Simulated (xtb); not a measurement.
C3H6Cl, charge +1, singlet, geometry from GFN2-xTB (a state made from the parent by changing its charge); GFN2-xTB with ALPB(toluene) run with xtb 6.7.1.

Input for xtb:
```
$ xtb mol.xyz --gfn 2 --chrg 1 --alpb toluene --json

# file mol.xyz
10

C     -1.07175812     0.22592028    -1.22993607
C      0.05452937     0.08696644    -0.32398934
C      1.41248998     0.31471623    -0.78567211
Cl    -0.21158326    -0.33507559     1.24940613
H     -1.38008408     1.28080775    -1.23721118
H     -0.79585246    -0.00096702    -2.26031663
H     -1.94708572    -0.34181909    -0.91872643
H      1.80922614    -0.63456906    -1.17219178
H      2.09125907     0.61704149     0.01054638
H      1.44788511     1.01017346    -1.62441962
```

Q: Predict the main parts of the log of this xtb run.

A: 
```
   ID    Z sym.   atoms
    1    6 C      1-3
    2   17 Cl     4
    3    1 H      5-10

           -------------------------------------------------
          |                Calculation Setup                |
           -------------------------------------------------

           -------------------------------------------------
          |                 G F N 2 - x T B                 |
           -------------------------------------------------

      * Solvation model:               ALPB
        Solvent                        toluene
        Parameter file                 internal GFN2-xTB/ALPB
        Dielectric constant                7.0000E+00
        Reference state                gsolv [1 M gas/solution]
        Free energy shift                  2.2081E-03 Eh       1.3856E+00 kcal/mol
        Temperature                        2.9815E+02 K
        Density                            8.6700E-01 kg/L
        Solvent mass                       7.8110E+01 g/mol
        Interaction kernel             P16
        Born radius scaling (c1)           1.7172E+00
        Born radii integrator          GBOBC
        Born offset                        0.0000E+00 a0       0.0000E+00 AA
        H-bond correction              false
        Ion screening                  false
        Surface tension                    1.0000E-05 Eh       1.5569E+01 dyn/cm
        Grid points                               230 per atom

          ...................................................
          :                      SETUP                      :
          :.................................................:
          :  # basis functions                  28          :
          :  # atomic orbitals                  27          :
          :  # shells                           15          :
          :  # electrons                        24          :
          :  max. iterations                   250          :
          :  Hamiltonian                  GFN2-xTB          :
          :  restarted?                      false          :
          :  GBSA solvation                   true          :
          :  PC potential                    false          :
          :  electronic temp.          300.0000000     K    :
          :  accuracy                    1.0000000          :
          :  -> integral cutoff          0.2500000E+02      :
          :  -> integral neglect         0.1000000E-07      :
          :  -> SCF convergence          0.1000000E-05 Eh   :
          :  -> wf. convergence          0.1000000E-03 e    :
          :  Broyden damping             0.4000000          :
          :  net charge                          1          :
          :  unpaired electrons                  0          :
          ...................................................

 iter      E             dE          RMSdq      gap      omega  full diag
   1    -13.7177855 -0.137178E+02  0.421E+00    3.43       0.0  T
   2    -13.7542100 -0.364245E-01  0.251E+00    2.40       1.0  T
   3    -13.7720542 -0.178441E-01  0.172E+00    3.23       1.0  T
   4    -13.7780986 -0.604441E-02  0.501E-01    3.07       1.0  T
   5    -13.7784880 -0.389398E-03  0.249E-01    3.01       1.0  T
   6    -13.7786416 -0.153620E-03  0.187E-01    2.99       1.0  T
   7    -13.7788061 -0.164543E-03  0.745E-02    3.02       1.0  T
   8    -13.7788122 -0.611518E-05  0.460E-02    3.03       1.0  T
   9    -13.7788243 -0.120522E-04  0.370E-03    3.03       8.5  T
  10    -13.7788243 -0.189894E-07  0.147E-03    3.03      21.6  T
  11    -13.7788243 -0.442687E-08  0.183E-04    3.03     172.5  T
  12    -13.7788243 -0.551292E-10  0.564E-05    3.03     560.9  T

   *** convergence criteria satisfied after 12 iterations ***

         :::::::::::::::::::::::::::::::::::::::::::::::::::::
         ::                     SUMMARY                     ::
         :::::::::::::::::::::::::::::::::::::::::::::::::::::
         :: total energy             -13.624042009296 Eh    ::
[...]
        10        2.0000           -0.5340423             -14.5320
        11        2.0000           -0.5326585             -14.4944
        12        2.0000           -0.5115861             -13.9210 (HOMO)
        13                         -0.4003418             -10.8939 (LUMO)
        14                         -0.1981482              -5.3919
        15                         -0.0876828              -2.3860
        16                         -0.0814802              -2.2172
        17                         -0.0813787              -2.2144
        18                         -0.0690982              -1.8803
        19                          0.0493652               1.3433
        20                          0.0804074               2.1880
        21                          0.1112715               3.0279
        22                          0.1226985               3.3388
        23                          0.1267050               3.4478
       ...                                ...                  ...
        27                          0.2930252               7.9736
      -------------------------------------------------------------
                  HL-Gap            0.1112443 Eh            3.0271 eV
             Fermi-level           -0.4559640 Eh          -12.4074 eV

     #   Z          covCN         q      C6AA      α(0)
     1   6 C        3.797    -0.164    23.686     6.930
     2   6 C        2.851     0.205    23.651     7.971
     3   6 C        3.797    -0.164    23.689     6.930
     4  17 Cl       0.979     0.113    95.879    14.980
     5   1 H        0.923     0.199     1.104     1.643
     6   1 H        0.924     0.162     1.316     1.794
     7   1 H        0.925     0.145     1.427     1.868
     8   1 H        0.923     0.199     1.105     1.644
     9   1 H        0.925     0.147     1.415     1.861
    10   1 H        0.925     0.160     1.329     1.803

 Mol. C6AA /au·bohr⁶  :        969.733481
 Mol. C8AA /au·bohr⁸  :      27282.830161
 Mol. α(0) /au        :         47.424140

Wiberg/Mayer (AO) data.
largest (>0.10) Wiberg bond orders for each atom

 ---------------------------------------------------------------------------
     #   Z sym  total        # sym  WBO       # sym  WBO       # sym  WBO
 ---------------------------------------------------------------------------
     1   6 C    3.962 --     2 C    1.170     7 H    0.945     6 H    0.924
                             5 H    0.836
     2   6 C    3.854 --     4 Cl   1.343     1 C    1.170     3 C    1.169
     3   6 C    3.962 --     2 C    1.169     9 H    0.941    10 H    0.928
                             8 H    0.836
     4  17 Cl   1.566 --     2 C    1.343
     5   1 H    0.960 --     1 C    0.836
     6   1 H    0.974 --     1 C    0.924
     7   1 H    0.979 --     1 C    0.945
     8   1 H    0.961 --     3 C    0.836
     9   1 H    0.979 --     3 C    0.941
    10   1 H    0.975 --     3 C    0.928
 ---------------------------------------------------------------------------

Topologies differ in total number of bonds
Writing topology from bond orders to xtbtopo.mol

molecular dipole:
                 x           y           z       tot (Debye)
 q only:        0.270       0.419      -1.568
   full:        0.153       0.232      -0.869       2.319
molecular quadrupole (traceless):
                xx          xy          yy          xz          yz          zz
 q only:        3.331      -0.456      -4.780       0.151      -1.871       1.449
  q+dip:        1.867      -0.541      -5.233      -0.492      -2.602       3.366
   full:        1.232      -0.653      -4.665      -0.641      -2.485       3.433

           -------------------------------------------------
          | TOTAL ENERGY              -13.624042009296 Eh   |
          | GRADIENT NORM               0.005228695069 Eh/α |
          | HOMO-LUMO GAP               3.027111419044 eV   |
           -------------------------------------------------

normal termination of xtb
```
